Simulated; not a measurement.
Reactions of ClH4InN2 (`[NH2][In]([NH2])[Cl]`).

Isolated molecules relaxed with PBE0-D4/def2-TZVP; ΔE leaves out vibrations. CCSD(T)/CBS is the MP2 limit (def2-TZVPP, def2-QZVPP) plus CCSD(T) − MP2 in def2-TZVPP, frozen cores. This one scheme is used for every species. DFT in def2-TZVPP. def2 core potentials past Kr. For In, Sn outer-core shells are correlated without core-valence functions, which leaves a few kJ/mol of doubt a bond. One conformer a species, not always the lowest.

```json
{"reaction": "`[NH2][In]([NH2])[Cl]` + `ClC1CO1` → `[NH2][In]([Cl])[Cl]` + `NC1CO1`", "CCSD(T)/CBS(def2) (kJ/mol)": "-117"}
{"reaction": "`[NH2][In]([NH2])[Cl]` + `C[CH2][In]([NH2])[CH](C)C` → `C[CH](C)[In]([NH2])[NH2]` + `C[CH2][In]([NH2])[Cl]`", "CCSD(T)/CBS(def2) (kJ/mol)": "-17"}
{"reaction": "`[NH2][In]([NH2])[Cl]` + `O=C(S)O[SiH3]` → `[NH2][In]([Cl])[O][SiH3]` + `NC(=O)S`", "CCSD(T)/CBS(def2) (kJ/mol)": "-40"}
{"reaction": "`[NH2][In]([NH2])[Cl]` + `CN(C)B(F)F` → `C[N](C)[In]([NH2])[Cl]` + `NB(F)F`", "CCSD(T)/CBS(def2) (kJ/mol)": "?"}
{"reaction": "`[NH2][In]([NH2])[Cl]` + `C[CH2][SnH3]` → `C[CH2][In]([NH2])[Cl]` + `[NH2][SnH3]`", "CCSD(T)/CBS(def2) (kJ/mol)": "9"}
{"reaction": "`[NH2][In]([NH2])[Cl]` + `CCBS` → `C[CH2][In]([NH2])[Cl]` + `NBS`", "CCSD(T)/CBS(def2) (kJ/mol)": "-90"}
{"reaction": "`[NH2][In]([NH2])[Cl]` + `CO[Si](N)(O)[SiH3]` → `[NH2][In]([NH2])[NH2]` + `CO[Si](O)([SiH3])Cl`", "CCSD(T)/CBS(def2) (kJ/mol)": "72"}
{"reaction": "`[NH2][In]([NH2])[Cl]` + H₂O → `[NH2][In]([NH2])[OH]` + HCl", "CCSD(T)/CBS(def2) (kJ/mol)": "?"}
```

(1) Fill in the missing values. (An estimate is asked.)

Largest T1 diagnostic: 0.015, for `NC(=O)S`.

Answers

(1) The program gave: `[NH2][In]([NH2])[Cl]` + `CN(C)B(F)F` → `C[N](C)[In]([NH2])[Cl]` + `NB(F)F`: +11.9 kJ/mol; `[NH2][In]([NH2])[Cl]` + H₂O → `[NH2][In]([NH2])[OH]` + HCl: +97.3 kJ/mol.

Wall times of runs on species here (2 to 12 atoms): CCSD(T)/def2-QZVPP single point (3 runs), 0.95 to 19 s each on 2 threads, plus one NVIDIA H100 GPU for one of the runs; PBE0-D4/def2-TZVP vibrational analysis (17 runs), 0.8 s to 7.2 min each on 2 to 4 threads. They ran on various AMD EPYC, Arm Neoverse and Intel Xeon processors (where recorded). Some hosts and some GPUs were shared with other jobs. The program was a development build.
